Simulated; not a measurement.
Correlation energies from several functionals, in hartree. Species: Si3+ [Ne] 3s1; Pr30+ [Ar] 3d10 4s1; Sr [Kr] 5s2. Calculated with a radial shooting solver on a logarithmic mesh with Libxc functionals: non-relativistic Kohn-Sham, r2SCAN, spin-polarised, spherical densities, point nucleus; meta-GGA in the generalised Kohn-Sham scheme. Every spin shell is full or empty, so the densities are truly spherical. Functionals are evaluated on that one density, not self-consistently.

functional      Si3+    Pr30+       Sr
PW92        -0.90839  -3.4461  -3.4405
PZ          -0.90536  -3.4533  -3.4389
Chachiyo    -0.89279  -3.4183  -3.3918
P86         -0.45357  -2.0255  -2.1127
PW91        -0.44607  -1.8469  -2.0066
AM05        -0.81991  -3.2024  -3.1804
revTPSS     -0.41192  -1.6576  -1.8837
SCAN        -0.39801  -1.6405  -1.8536
B95         -0.48079  -2.2549  -2.2312

Timing: 3 timed runs behind this took 0.18 to 0.28 s of wall time each, on one thread (processor not recorded).
